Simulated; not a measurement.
Series SiEtX3: PBE-D4/def2-TZVP single points on relaxed structures, gas phase. Binding counts from free atoms in the multiplicity of their measured ground term, without zero-point energy. A dash marks a value that wasn't run or was left out as unsound. The structures are stationary points that may keep the symmetry of their start. Remarks come from the PBE and PBE0 runs and from stability tests at other levels; not every state was tested. HOMO above LUMO (over both spins in singlets and doublets, within one spin in higher multiplets; at PBE or PBE0), or a gap under 0.15 eV within one spin, warns that the state may not be the lowest or that an electron is smeared out.

```tsv
species	atoms	state	geometry	HOMO (eV)	LUMO (eV)	gap (eV)	vertical IE (eV)	vertical triplet (eV)	binding per atom (eV)	point group (within 0.1 Å)	remarks
SiEt(NCO)3 (C5H5N3O3Si)	17	singlet	r2SCAN-D4/def2-SVP	-7.39	-1.09	6.30	9.79	6.12	5.25	Cs	gap within one spin near zero at PBE or PBE0 (+1 doublet)
SiEt(NHMe)3 (C5H17N3Si)	26	singlet	PBE-D4/def2-SVP	-4.76	-0.01	4.75	7.33	4.90	4.01	–	gap within one spin near zero at PBE or PBE0 (+1 doublet), gap within one spin near zero at PBE or PBE0 (triplet)
SiEt(OAc)3 (C8H14O6Si)	29	singlet	PBE-D4/def2-SVP	-6.39	-1.38	5.00	–	–	4.70	–	gap within one spin near zero at PBE or PBE0 (+1 doublet), gap within one spin near zero at PBE or PBE0 (triplet)
```

Estimate the rows for SiEt(NMe2)3 (C8H23N3Si) (singlet, PBE-D4/def2-SVP geometry).


| species | atoms | state | geometry | HOMO (eV) | LUMO (eV) | gap (eV) | vertical IE (eV) | vertical triplet (eV) | binding per atom (eV) | point group (within 0.1 Å) | remarks |
| --- | --- | --- | --- | --- | --- | --- | --- | --- | --- | --- | --- |
| SiEt(NMe2)3 (C8H23N3Si) | 35 | singlet | PBE-D4/def2-SVP | -4.61 | -0.01 | 4.61 | 6.92 | 4.82 | 4.07 | – | gap within one spin near zero at PBE or PBE0 (+1 doublet), gap within one spin near zero at PBE or PBE0 (triplet) |

The gap (eV) runs from 4.61 (SiEt(NMe2)3) to 6.30 (SiEt(NCO)3). The vertical IE (eV) runs from 6.92 (SiEt(NMe2)3) to 9.79 (SiEt(NCO)3). The vertical triplet (eV) runs from 4.82 (SiEt(NMe2)3) to 6.12 (SiEt(NCO)3).

Timing: 20 of the runs behind this (inputs of 17 to 35 atoms) took 3.4 to 84 s of wall time each (median 9.3 s), on 2 to 4 threads of various AMD EPYC and Arm Neoverse processors, plus one NVIDIA H100 GPU for 5 of the runs. For example: PBE-D4/def2-TZVP single point (12 runs, 17 to 35 atoms), 3.4 to 41 s each on 2 to 4 threads, plus one NVIDIA H100 GPU for 3 of the runs; PBE-D4/def2-SVP relaxation (3 runs, 26 to 35 atoms), 11 to 84 s each on 2 to 4 threads, plus one NVIDIA H100 GPU for one of the runs; r2SCAN-D4/def2-SVP relaxation (17 atoms), 60 s on 4 threads. Each time covers all that its run computed. The hosts and some GPUs were shared, and the program was a development build.
